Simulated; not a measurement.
Kinetic energies: the exact non-interacting value of the Kohn-Sham orbitals and orbital-free approximations, in hartree. Species: Ac2+ [Rn] 7s1; Rg [Rn] 5f14 6d10 7s1; No [Rn] 5f14 7s2; Tl2+ [Xe] 4f14 5d10 6s1. Method: non-relativistic Kohn-Sham, PBE, spin-polarised, spherical densities, point nucleus; computed with a radial shooting solver on a logarithmic mesh with Libxc functionals. Every spin shell is full or empty, so the densities are truly spherical. Functionals are evaluated on that one density, not self-consistently.

functional	Ac2+	Rg	No	Tl2+
exact	23720.5	40074.9	32788.6	18960.3
Thomas-Fermi	22666	38415	31393	18089
von Weizsacker	8101.4	12700	10692	6684.8
TF + vW	30767	51115	42085	24773
TF + vW/9	23566	39826	32581	18831
TF + vW/5	24286	40955	33531	19426
LC94	23730	40092	32802	18964
APBEK	23735	40097	32807	18969
revAPBEK	23766	40143	32846	18995
Perdew 92	23568	39829	32583	18833
Thakkar	23532	39731	32515	18812
Pearson	23533	39778	32539	18802
LKT	27350	45717	37553	21963
PG1	26547	44459	36494	21301

Run times: 4 timed runs behind this took 0.45 to 0.56 s of wall time each, on one thread (processor not recorded).
